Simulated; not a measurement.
Geometry (Å), basis def2-TZVP:
```xyz
2

Cs     0.00000     0.00000    -0.33805
F      0.00000     0.00000     2.06585
```

Output of a run of the program:

```
WARN dft: RAYON_NUM_THREADS=1 ignored (pool sized by the plan → 1); use --threads N
Functional definition: wB97X-V
integrals: 0.06 GiB planned
474 factors; their error is unknown
integrals: 0.09 GiB planned
184 factors; integrals over basis functions are off by at most 2.9e-5 eV
mean field: 0.27 GiB planned
mean field evaluation 1: about -3262.3695 eV, gradient 5.0e1 eV
mean field evaluation 2: about -3253.6237 eV, gradient 9.3e1 eV
mean field evaluation 4: about -3266.6591 eV, gradient 8.7e-1 eV
mean field evaluation 8: about -3266.6704 eV, gradient 3.7e-2 eV
mean field evaluation 16: about -3266.6704 eV, gradient 1.8e-5 eV
mean field -3266.67044302 eV, -120.0479245523 hartree, gradient 1.8e-5 eV, S^2 0.000000; 0 other end points of the search recorded, 0 dependent functions left out
the calculation of the forces begins
reference -3266.67043937 eV, -120.0479244180 hartree; 9, 9 occupied and 51, 51 virtual orbitals, 474 factors
relax step   1: F+E_penalty+E_count = -3266.67044302 eV  Δ(F+E_penalty+E_count) = +0.000e0 eV  max|allowed force component| = 1.911e-2 eV/Å  Δτ_max = 0.0000 Å  (26 SCF iters, accepted)
these checks for a lower state are left out or cut short: starts, cluster_reference, orbital_swaps, neighbouring_geometries, increment
integrals: 0.06 GiB planned
474 factors; their error is unknown
integrals: 0.09 GiB planned
184 factors; integrals over basis functions are off by at most 2.9e-5 eV
mean field: 0.27 GiB planned
mean field -3266.67043251 eV, -120.0479241661 hartree, gradient 5.3e-5 eV, S^2 0.000000; 0 other end points of the search recorded, 0 dependent functions left out
the calculation of the forces begins
reference -3266.67042885 eV, -120.0479240315 hartree; 9, 9 occupied and 51, 51 virtual orbitals, 474 factors
relax step   2: F+E_penalty+E_count = -3266.67043251 eV  Δ(F+E_penalty+E_count) = +1.051e-5 eV  max|allowed force component| = 2.310e-2 eV/Å  Δτ_max = 0.0027 Å  (28 SCF iters, rejected (line search))
these checks for a lower state are left out or cut short: starts, cluster_reference, orbital_swaps, neighbouring_geometries, increment
integrals: 0.06 GiB planned
474 factors; their error is unknown
integrals: 0.09 GiB planned
184 factors; integrals over basis functions are off by at most 2.9e-5 eV
mean field: 0.27 GiB planned
mean field -3266.67046694 eV, -120.0479254312 hartree, gradient 6.4e-5 eV, S^2 0.000000; 0 other end points of the search recorded, 0 dependent functions left out
the calculation of the forces begins
reference -3266.67046328 eV, -120.0479252967 hartree; 9, 9 occupied and 51, 51 virtual orbitals, 474 factors
relax step   3: F+E_penalty+E_count = -3266.67046694 eV  Δ(F+E_penalty+E_count) = -2.391e-5 eV  max|allowed force component| = 1.376e-4 eV/Å  Δτ_max = 0.0013 Å  (21 SCF iters, accepted)
integrals: 0.06 GiB planned
474 factors; their error is unknown
integrals: 0.09 GiB planned
184 factors; integrals over basis functions are off by at most 2.9e-5 eV
mean field: 0.27 GiB planned
mean field evaluation 32: about -3266.6440 eV, gradient 2.1e0 eV
mean field -3266.67046694 eV, -120.0479254312 hartree, gradient 6.4e-5 eV, S^2 0.000000; 1 other end points of the search recorded, 0 dependent functions left out
the calculation of the forces begins
reference -3266.67046328 eV, -120.0479252967 hartree; 9, 9 occupied and 51, 51 virtual orbitals, 474 factors
Total energy: -3266.67046328 eV, -120.0479252967 hartree
Atom 0 at     0.000000    -0.000000    -0.336791 Å, force    -0.000000    -0.000000    -0.000138 eV/Å
Atom 1 at    -0.000000     0.000000     2.064596 Å, force    -0.000000    -0.000000     0.000138 eV/Å
Dipole moment:     0.000000    -0.000000    -1.719133 e Å
```

### Question
Write an input that produces this run.

### Answer
Several could match; the one computed here: 
Input:
```yaml
crystal:
  periodic: [false, false, false]
  atoms:
    - {symbol: Cs, position_ang: [-0.00000000, -0.00000000, -0.33804873]}
    - {symbol: F, position_ang: [0.00000000, 0.00000000, 2.06585338]}
basis:
  gaussian:
    orbitals: def2-TZVP
hamiltonian:
  xc: {name: wB97X-V}
relax: {f_tol: 0.003, max_steps: 100}
```
